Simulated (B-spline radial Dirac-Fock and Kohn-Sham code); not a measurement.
**3p3/2 emission of No⁺**

System: No⁺, [Rn] 5f14 7p1 (an excited configuration).

Input of the calculation (task.json; shells as n, l, electrons):

```json
{"items": [{
  "Z": 102,
  "q": 1,
  "cfg": [[1, 0, 2], [2, 0, 2], [2, 1, 6], [3, 0, 2], [3, 1, 6], [3, 2, 10], [4, 0, 2], [4, 1, 6], [4, 2, 10], [4, 3, 14], [5, 0, 2], [5, 1, 6], [5, 2, 10], [5, 3, 14], [6, 0, 2], [6, 1, 6], [7, 1, 1]],
  "A": 259,
  "rrms": 5.8989,
  "do": ["binding", "quiet", "decay"],
  "holes": ["K", "L1", "L2", "L3", "M1", "M2", "M3", "M4", "M5", "N1", "N2", "N3", "N4", "N5", "N6", "N7"]
}]}
```

Run with: `python xray_run.py task.json out`

Level of theory: a relativistic independent-particle model: LDA orbitals of the hole state, radiative multipoles to third order, Auger rates from the Coulomb interaction with a continuum orbital, Dirac-Fock energies; a radial finite-basis atomic code.

| line | multipole | energy (eV) | width (meV) | share (%) |
| --- | --- | --- | --- | --- |
| M3-M4 | E1 | 681.4 | 0.199 | 0.0767 |
| M3-M5 | E1 | 967.0 | 5.55 | 2.14 |
| M3-N1 | E1 | 3608.8 | 42.1 | 16.2 |
| M3-N2 | E2 | 3816.8 | 0.161 | 0.0620 |
| M3-N3 | E2 | 4238.3 | 0.139 | 0.0536 |
| M3-N4 | E1 | 4563.2 | 18.8 | 7.25 |
| Mγ (M3-N5) | E1 | 4637.2 | 137 | 52.8 |
| M3-N6 | E2 | 5066.3 | 0.427 | 0.164 |
| M3-N7 | E2 | 5086.5 | 2.54 | 0.979 |
| M3-O1 | E1 | 5218.0 | 11.4 | 4.38 |
| M3-O3 | E2 | 5414.9 | 0.0424 | 0.0163 |
| M3-O4 | E1 | 5544.8 | 4.57 | 1.76 |
| M3-O5 | E1 | 5561.0 | 34.1 | 13.1 |
| M3-P1 | E1 | 5643.6 | 2.25 | 0.867 |
| M3-O7 | E2 | 5707.9 | 0.232 | 0.0893 |

The listed lines hold 100.0 % of the radiative rate. The radiative width is 0.260 eV in the length form and 0.259 eV in the velocity form; the two differ because the transition energies are not eigenvalue differences of the potential that gave the orbitals.
